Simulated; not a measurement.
The numbers below are computed, except where a source is named.
All-electron atom: Am2+ in [Rn] 5f6.75 7s0.25 (fractional occupations, a model configuration). Level of theory: scalar-relativistic Kohn-Sham, PBE, spin-polarised, spherical densities, finite nucleus; open shells are filled with parallel spins first (spin-orbit coupling, left out, can overturn this in heavy ions); Fermi nuclear charge, rms radius 5.9048 fm (a radial shooting solver on a logarithmic mesh with Libxc functionals).

Normalised radial functions P(r) = r R(r), r in bohr:

r           5f up
0.000998   0.0000
0.001363   0.0000
0.001863   0.0000
0.002565   0.0000
0.003504   0.0000
0.004826   0.0000
0.006593   0.0000
0.009007   0.0001
0.0124     0.0003
0.01695    0.0010
0.02315    0.0029
0.03188    0.0083
0.04355    0.0220
0.0595     0.0539
0.08194    0.1213
0.1119     0.2333
0.1542     0.3786
0.2106     0.4719
0.2877     0.3908
0.3962     0.0482
0.5413    -0.4410
0.7395    -0.8350
1.018     -0.9367
1.391     -0.7721
1.901     -0.5057
2.618     -0.2618
3.576     -0.1073
4.924     -0.0303
6.728     -0.0053
9.191     -0.0004

5f up: eigenvalue -18.610 eV, 1 radial node at r = 0.410 bohr, <r> = 1.29 bohr, 90 % of the charge inside 2.08 bohr.

The calculation behind this took 0.41 s (wall time) on one thread (processor not recorded).
